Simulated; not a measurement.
All-electron atom: Np14+ in [Xe] 4f14 5d10 6s1.

Method: scalar-relativistic Kohn-Sham, exchange-only LDA, spin-polarised, spherical densities, point nucleus; open shells are filled with parallel spins first (spin-orbit coupling, left out, can overturn this in heavy ions); computed with a radial shooting solver on a logarithmic mesh with Libxc functionals.

Energy parts (hartree):
total: -28692.7195
kinetic: 33958.8199
electron-nucleus: -72163.1242
Hartree: 9960.7950
exchange: -449.2102

Orbitals (lengths in bohr, moments of r in powers of bohr; <r^-3> diverges for s and p1/2):
| orbital | occ. | eigenvalue (hartree) | <r^4> | <1/r> | <r^-3> |
|---|---|---|---|---|---|
| 1s up | 1 | -4386.977 | 1.844e-07 | 125.4 | - |
| 1s down | 1 | -4386.972 | 1.844e-07 | 125.4 | - |
| 2s up | 1 | -830.6920 | 0.00002514 | 29.55 | - |
| 2s down | 1 | -830.6896 | 0.00002514 | 29.55 | - |
| 2p up | 3 | -688.7217 | 0.00002318 | 24.48 | 49750 |
| 2p down | 3 | -688.7195 | 0.00002318 | 24.48 | 49750 |
| 3s up | 1 | -216.9190 | 0.0008869 | 10.87 | - |
| 3s down | 1 | -216.9165 | 0.0008869 | 10.87 | - |
| 3p up | 3 | -177.6432 | 0.001068 | 9.455 | 12120 |
| 3p down | 3 | -177.6407 | 0.001068 | 9.455 | 12120 |
| 3d up | 5 | -144.2271 | 0.0008248 | 8.763 | 1333 |
| 3d down | 5 | -144.2247 | 0.0008248 | 8.763 | 1333 |
| 4s up | 1 | -61.94440 | 0.01780 | 4.753 | - |
| 4s down | 1 | -61.94071 | 0.01780 | 4.753 | - |
| 4p up | 3 | -49.11389 | 0.02487 | 4.165 | 3213 |
| 4p down | 3 | -49.10980 | 0.02486 | 4.165 | 3213 |
| 4d up | 5 | -36.44215 | 0.03103 | 3.765 | 323.1 |
| 4d down | 5 | -36.43772 | 0.03102 | 3.765 | 323.1 |
| 4f up | 7 | -23.08632 | 0.03465 | 3.427 | 72.73 |
| 4f down | 7 | -23.08188 | 0.03463 | 3.427 | 72.74 |
| 5s up | 1 | -20.27958 | 0.3025 | 2.175 | - |
| 5s down | 1 | -20.26984 | 0.3016 | 2.176 | - |
| 5p up | 3 | -16.20274 | 0.4809 | 1.886 | 803.9 |
| 5p down | 3 | -16.18884 | 0.4777 | 1.888 | 805.7 |
| 5d up | 5 | -11.92319 | 0.8463 | 1.607 | 69.82 |
| 5d down | 5 | -11.89908 | 0.8346 | 1.612 | 70.28 |
| 6s up | 1 | -9.09229 | 3.930 | 1.086 | - |
| 6s down | 0 | -9.01271 | 3.894 | 1.091 | - |
| 6p up | 0 | -7.69884 | 6.190 | 0.9595 | 242.2 |
| 6p down | 0 | -7.61058 | 6.180 | 0.9614 | 243.5 |
| 7s up | 0 | -5.21965 | 29.41 | 0.6569 | - |
| 7s down | 0 | -5.16066 | 30.14 | 0.6506 | - |

The highest occupied level is 6s up at -247.41 eV. For comparison, the ionisation energy in NIST's Atomic Spectra Database is 252 eV (theoretical). In exact Kohn-Sham theory the highest level is minus the ionisation energy; the functional's error, spin-orbit coupling or QED terms that a run lacks, the filling of open shells and the uncertainty of a tabulated value can all part the two. Summed over all electrons, <r^2> = 18.62 bohr^2, which gives a Langevin (diamagnetic) susceptibility term of -14.8 x 10^-6 cm^3/mol. Spin moment in Bohr magnetons: 1.

The run behind this needed 0.34 s (wall time) on one thread (processor not recorded).
